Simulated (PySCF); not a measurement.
A PySCF script (with the pyscf-properties extension) for the NMR shieldings of SMILES [SiH3]O[Si@H]([SiH2][SiH3])[GeH2][SiH3], GeH14OSi5, on a GFN2-xTB geometry:

```python
import basis_set_exchange as bse
import numpy as np
from pyscf import gto, dft
from pyscf.prop import nmr

atoms = """
Si   -0.026681    2.310738    0.946364
O    -0.158756    1.558828   -0.473922
Si    0.112747    0.206542   -1.364834
Si   -2.009243   -0.677156   -1.702989
Si   -3.325152   -0.681130    0.210525
Ge    1.599311   -1.160374   -0.152702
Si    3.602189   -0.499717    0.883711
H    -0.563004    1.418996    1.977439
H    -0.819636    3.520820    0.765560
H     1.389700    2.586617    1.195190
H     0.823362    0.765763   -2.528762
H    -2.709259    0.016736   -2.801737
H    -1.844924   -2.045244   -2.232446
H    -4.610243   -1.373493    0.061572
H    -3.643645    0.678222    0.661466
H    -2.640752   -1.337694    1.331259
H     0.766197   -1.879764    0.905622
H     1.883253   -2.377754   -1.024660
H     3.529246   -0.635055    2.341749
H     4.749555   -1.285938    0.419393
H     3.886814    0.906998    0.581731
"""
names = dict.fromkeys(["Si", "O", "Ge", "H"], "pcSseg-1")
basis = {el: gto.basis.parse(bse.get_basis(n, elements=[el], fmt="nwchem")) for el, n in names.items()}
mol = gto.M(atom=atoms, basis=basis, charge=0, verbose=0)
mf = dft.RKS(mol, xc="PBE0")
mf.grids.level = 2
mf.grids.alignment = dft.numint.BLKSIZE   # the property module wants whole blocks of grid points
mf.conv_tol = 1e-9
mf.kernel()

calc = nmr.RKS(mf)   # GIAO
C = mf.mo_coeff
Co = C[:, mf.mo_occ > 0]
resp = mf.gen_response(singlet=True, hermi=2)
def vind(x):   # induced exchange potential for any number of trial vectors
    d = np.einsum("pi,xij,qj->xpq", C, 2 * x.reshape(-1, C.shape[1], Co.shape[1]), Co, optimize=True)
    return np.einsum("xpq,pi,qj->xij", resp(d - d.transpose(0, 2, 1)), C, Co, optimize=True).ravel()
mo1, _ = nmr.rhf.solve_mo1(calc, with_cphf=vind)
sigma = calc.kernel(mo1)
for i, s in enumerate(sigma):   # ppm
    print("%2d %-2s %9.2f" % (i, mol.atom_pure_symbol(i), np.trace(s) / 3))
```

Problem. Give the expected output.

Solution. 
```
 0 Si    391.16
 1 O     339.19
 2 Si    345.73
 3 Si    471.75
 4 Si    466.63
 5 Ge   1772.51
 6 Si    456.91
 7 H      26.79
 8 H      26.76
 9 H      26.77
10 H      25.27
11 H      27.96
12 H      28.44
13 H      28.01
14 H      28.04
15 H      27.97
16 H      28.33
17 H      28.76
18 H      27.91
19 H      27.89
20 H      27.86
```

These numbers come from an equivalent density-fitted implementation of the same equations, which agrees with the script to about 0.01 ppm for H and up to a few tenths of a ppm for heavy atoms, so last digits may differ.

Relativistic effects, spin–orbit coupling among them, are left out; they matter for Ge and for the light atoms bonded to it.

Size and cost of the density-fitted run: 248 basis functions, 78 s wall time on 1 thread of an Arm Neoverse V1, shared host; peak memory 1.2 GiB.
